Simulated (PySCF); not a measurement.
## [Ce(NC)2]2+ at several levels of theory

Computed with PySCF 2.14.0 (density fitting, no spin-orbit coupling) at the geometry relaxed with PBE0:

```xyz
5
[Ce(NC)2]2+ (singlet)
Ce    0.0000    0.0000   -0.7339
N     1.5869    0.0000    0.5576
C     2.4994    0.0000    1.3804
N    -1.5869    0.0000    0.5576
C    -2.4994    0.0000    1.3804
```

```
level                                                 basis    state  HOMO (eV)  gap (eV)  charge on Ce1 (e)  population of f-type functions on Ce1 (polarisation alone where 4f lies in the core)  dipole about the centre of mass (D)  largest force component (eV/Å)
 PBE0     Ce lcecp-2-SVP with ECP46, N def2-SVP, C def2-SVP  singlet          –         –               2.12                                                                                  0.11                                 4.86                            0.01
TPSSh                                              the same  singlet          –         –               2.09                                                                                  0.10                                 4.72                            0.63
 PBE0  Ce lcecp-2-TZVP with ECP46, N def2-TZVP, C def2-TZVP  singlet          –         –               2.21                                                                                  0.11                                 4.90                            0.60
```

In the lcecp rows the 4f levels are missing from HOMO and gap, and the state counts the valence alone.

Charges are Mulliken's, which hang on the basis. The relaxation used the grid (50, 194), these runs (75, 302) or, all-electron (x2c bases, spin-free X2C Hamiltonian), (99, 590).

Task: What does B3LYP with Ce lcecp-2-SVP with ECP46, N def2-SVP, C def2-SVP give here?

Result: state singlet, charge on Ce1 (e) 2.05, population of f-type functions on Ce1 (polarisation alone where 4f lies in the core) 0.11, dipole about the centre of mass (D) 4.79, largest force component (eV/Å) 0.55. Time: 3.6 s on 2 threads of Intel(R) Xeon(R) Platinum 8488C (Sapphire Rapids) (shared host), from an already converged density.
